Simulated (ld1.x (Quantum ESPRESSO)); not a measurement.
Pseudopotential generation for americium (Am): ultrasoft, PBE, scalar-relativistic.

americium (Am), ultrasoft, made with ld1.x (Quantum ESPRESSO) 7.5 (PBE, scalar-relativistic). Core [Rn], reference 5f6 6d0 7s0 7p0 (charge +3). Waves: 7s (bound, empty): rcut 2.60, rcutus 3.05 bohr; 7s channel at 1.4 Ry: rcut 2.60, rcutus 3.05 bohr; 7p (bound, empty): rcut 2.95, rcutus 3.25 bohr; 7p channel at 2.55 Ry: rcut 2.95, rcutus 3.25 bohr; 6d (bound, empty): rcut 3.55, rcutus 3.95 bohr; 6d channel at -0.85 Ry: rcut 3.55, rcutus 3.95 bohr; 5f (bound): rcut 1.55, rcutus 1.70 bohr; 5f channel at -1.8 Ry: rcut 1.55, rcutus 1.70 bohr. Local part: all-electron potential smoothed inside 1.35 bohr (lloc = -1). Core correction: Bessel-smoothed model core inside 1.60 bohr. Augmentation charge: PSQ, inside the norm-conserving radii.

Poles of the logarithmic derivatives, all-electron (AE) and pseudo (PS). s: poles at -1.4, 2.0 (AE) and -1.4, 2.0 (PS) Ry. p: poles at -3.6, -0.5, 3.2 (AE) and -0.5, 1.0, 3.2 (PS) Ry. d: poles at -1.6, 1.0, 5.0 (AE) and -1.6, -0.5, 4.3 (PS) Ry. f: poles at -2.2, 0.2, 3.1 (AE) and -2.2, 0.2, 3.1 (PS) Ry. Test radius 4.27 bohr.

* Ghost test: ghost states, extra bound levels that the all-electron valence spectrum of the same l lacks: p at -159.9 eV, s at -94.6 eV, s at -61.6 eV (d not tested); a true bound ghost makes a file unfit for plane-wave use (spherical-Bessel basis up to 400 Ry, 20 bohr box)
* Configuration tests: test run stopped at test 1 of 7 (negative rho)
* Lowest eigenvalue of the overlap operator: -2.21 (d channel); it is negative, so in a basis up to 400 Ry S is not positive definite and the file is unfit for use
* Density cutoff estimated by the generator: 232 Ry

Note: ghost states, extra bound levels that the all-electron valence spectrum of the same l lacks: p at -159.9 eV, s at -94.6 eV, s at -61.6 eV (d not tested). A true bound ghost makes a file unfit for plane-wave use. Its overlap operator is not positive definite in a basis up to 400 Ry (lowest eigenvalue d -2.21), so the file is unfit for use: the generalised eigenproblem breaks down once the basis is large enough, and its test numbers describe a broken file.

Time and hardware: the calculation behind this took 1.8 s on one thread (processor not recorded).
